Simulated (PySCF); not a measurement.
# Inner-shell spinors of the heavy atoms in NbCp(eta2-H2)(CO)3

Geometry (Å), atoms numbered from 1 in this order:
```xyz
19

Nb    0.192    0.007   -0.573
C     1.064    0.676    1.491
C     1.018   -0.752    1.468
C    -0.322   -1.142    1.374
C    -1.112    0.037    1.308
C    -0.246    1.157    1.406
H     1.955    1.273    1.649
H     1.867   -1.411    1.612
H    -0.702   -2.156    1.421
H    -2.196    0.073    1.323
H    -0.556    2.193    1.482
H     2.024    0.441   -1.068
H     2.040   -0.356   -1.066
C    -0.085    1.586   -1.781
O    -0.424    2.500   -2.377
C    -1.596   -0.026   -1.432
O    -2.563   -0.044   -2.039
C    -0.027   -1.569   -1.796
O    -0.332   -2.489   -2.402
```

Level of theory for the core levels: PBE/pcJ-1 (dyall-v2z on Nb), isolated molecule, finite nuclei, GFN1-xTB geometry (PySCF integrals, density fitting).

Spinor energies are not binding energies: they lack relaxation and carry the functional's self-interaction error, while the splittings of deep shells compare well with spectra.

(1) List the spinor energies −ε of Nb1 between 25 eV and 9 keV with their spin–orbit splittings (2c X2C, spin–orbit coupling included (SNSO)).

(2) What binding energies does ΔSCF with one localised hole give?

## Answers

(1) 
| shell | −ε (eV) | splitting (eV) |
| --- | --- | --- |
| 2s | 2627.0 |  |
| 2p1/2 | 2410.3 | 95.01 |
| 2p3/2 | 2315.3 |  |
| 3s | 438.2 |  |
| 3p1/2 | 356.8 | 15.46 |
| 3p3/2 | 341.3 |  |
| 3d3/2 | 197.60 | 2.81 |
| 3d5/2 | 194.80 |  |
| 4s | 58.38 |  |
| 4p1/2 | 36.22 | 2.05 |
| 4p3/2 | 34.17 |  |

(2) 
```
atom   line  binding energy (eV)  −ε less binding energy (eV)  partner line (eV)
 Nb1  3d5/2               207.59                       -12.80       3d3/2 210.40
```

−ε falls short of the binding energy where the functional's self-interaction lifts the orbital by more than relaxation lowers the ion. The partner line adds the orbital splitting. Absolute values are off by a few eV, shifts between compounds are better.

Run time: the PySCF run behind this (19 atoms in its input) took 5.8 min of wall time on 2 threads of Arm Neoverse V2, with a peak memory of 3.3 GiB. The host was shared with other jobs, which can slow a run.
